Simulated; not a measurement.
`BCSBO` + H₂ → `CSBO` + BH₃  (hydrogenolysis of a C–B bond)

Computed with an electronic-structure code on PBE0-D4/def2-TZVP structures; ΔE is electronic, products minus reactants. CBS: MP2 limit from def2 TZ/QZ plus the TZ coupled-cluster correction, frozen cores. This one scheme is used for every species. Functionals use def2-TZVPP. Each species was taken in one conformer, which may not be the lowest. Close contacts that the SMILES don't draw, and that count in the energies: S···B 2.14 Å in `BCSBO`.

| level | ΔE (kJ/mol) |
| --- | --- |
| ωB97X-V | 10.9 |
| CCSD/CBS(def2) | 6.3 |

(1) What does CCSD(T)/CBS give? (Best estimate.)

Largest T1 diagnostic among the species: 0.014.

Answers

(1) The calculation gave: +18.3 kJ/mol. The listed levels differ from it by -7.4, -12.0 kJ/mol.

In def2-TZVPP, CCSD(T) changes the Hartree–Fock value by +62.0 kJ/mol (the triples alone add +11.9 kJ/mol) and MP2 changes it by +71.6 kJ/mol. From PBE to PBE0 (25 % exact exchange), in def2-TZVPP and without D4, ΔE moves by −10.4 kJ/mol.

CCSD(T)/CBS has its own doubt, a few kJ/mol and more with outer-core shells, so smaller differences from it don't rank the levels.

Wall-clock times of runs on species here (2 to 11 atoms): PBE0-D4/def2-TZVPP single point (4 runs), 0.05 to 2.4 s each; CCSD(T)/def2-TZVPP single point (4 runs), 0.1 to 90 s each. They ran on 2 to 4 threads of Arm Neoverse V2 (where recorded). Some hosts were shared, so the times are rough. The program was a development build.
